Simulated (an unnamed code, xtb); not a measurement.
System: trichlorogermane, sum formula GeHCl$_{3}$, charge 0, multiplicity 1. SMILES: [GeH]([Cl])([Cl])[Cl]

Atoms: Cl1, Ge2, Cl3, Cl4, H5. Bonds: Cl1-Ge2, Ge2-Cl3, Ge2-Cl4, Ge2-H5.

Optimised bond lengths (Å) and angles (degrees) at several levels: GFN-FF with xtb; GFN1-xTB with xtb; HF/def2-TZVP with the unnamed code; PBE/def2-TZVP with the unnamed code; PBE0/def2-TZVP with the unnamed code.

```tsv
coordinate	GFN-FF	GFN1-xTB	HF/def2-TZVP	PBE/def2-TZVP	PBE0/def2-TZVP
Cl1-Ge2	2.168	2.120	2.126	2.149	2.127
Ge2-Cl3	2.168	2.120	2.126	2.149	2.127
Ge2-H5	1.556	1.461	1.515	1.538	1.525
Cl1-Ge2-Cl3	108.4	107.2	108.6	108.6	108.5
Cl1-Ge2-H5	110.5	111.6	110.3	110.3	110.4
```
